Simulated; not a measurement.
Reaction (formal exchange of groups at a C–C bond): `C/C=C(/C)F` + `BC` → `BC/C=C(/C)F` + CH₄

Program: an electronic-structure code. Geometries: PBE0-D4/def2-TZVP. ΔE: electronic, gas phase. CCSD(T)/CBS is the MP2 limit (def2-TZVPP, def2-QZVPP) plus CCSD(T) − MP2 in def2-TZVPP, frozen cores. This one scheme is used for every species. Double bonds are as drawn, so ΔE can hold a change between cis and trans. Functionals use def2-TZVPP. B3LYP here is the variant with VWN-RPA as its local correlation; programs differ in this. Each species was taken in one conformer, which may not be the lowest.

| level | ΔE (kcal/mol) | difference from CCSD(T)/CBS |
| --- | --- | --- |
| PBE-D4 | -5.1 | -3.0 |
| r2SCAN-D4 | -4.6 | -2.5 |
| PBE0-D4 | -3.9 | -1.8 |
| B3LYP-D4 | -1.5 | 0.6 |
| ωB97X-V | -1.6 | 0.5 |
| ωB97M-V | -2.6 | -0.5 |
| B2PLYP | -1.4 | 0.7 |
| PBE | -4.2 | -2.1 |
| r2SCAN | -4.3 | -2.2 |
| PBE0 | -3.1 | -1.0 |
| B3LYP | 0.0 | 2.1 |
| HF/def2-TZVPP | 5.6 | 7.7 |
| MP2/def2-TZVPP | -4.7 | -2.6 |
| SCS-MP2/def2-TZVPP | -2.2 | -0.1 |
| CCSD/def2-TZVPP | -0.7 | 1.4 |
| CCSD(T)/def2-TZVPP | -2.4 | -0.3 |
| HF/def2-QZVPP | 5.6 | 7.7 |
| MP2/def2-QZVPP | -4.5 | -2.4 |
| SCS-MP2/def2-QZVPP | -2.0 | 0.1 |
| HF/CBS(def2) | 5.6 | 7.7 |
| MP2/CBS(def2) | -4.4 | -2.3 |
| CCSD/CBS(def2) | -0.4 | 1.7 |
| CCSD(T)/CBS | -2.1 | 0 |

Largest T1 diagnostic among the species: 0.011.

From PBE to PBE0 (25 % exact exchange), in def2-TZVPP and without D4, ΔE moves by +1.1 kcal/mol. The D4 term adds −1.4 kcal/mol with B3LYP and −0.8 kcal/mol with PBE0; it sums over pairs of atoms, weighted by their polarisabilities, and B3LYP, whose exchange is more repulsive, gets the larger term.

CCSD(T)/CBS has its own doubt, a few kJ/mol and more with outer-core shells, so smaller differences from it don't rank the levels.

Wall-clock times of runs on species here (5 to 14 atoms): PBE0-D4/def2-TZVPP single point (4 runs), 0.25 to 3.2 s each on 2 to 4 threads; B97M-V/def2-TZVPP single point (3 runs), 1 to 3.2 s each on 2 to 4 threads; CCSD(T)/def2-QZVPP single point (2 runs), 4.8 to 6.5 s each on 2 threads, plus one NVIDIA H100 GPU for one of the runs; PBE0-D4/def2-TZVP vibrational analysis (3 runs), 1.7 to 74 s each on 2 to 4 threads. They ran on Arm Neoverse V2 or Intel Xeon 6975P-C (where recorded). Some hosts and some GPUs were shared with other jobs. The program was a development build.
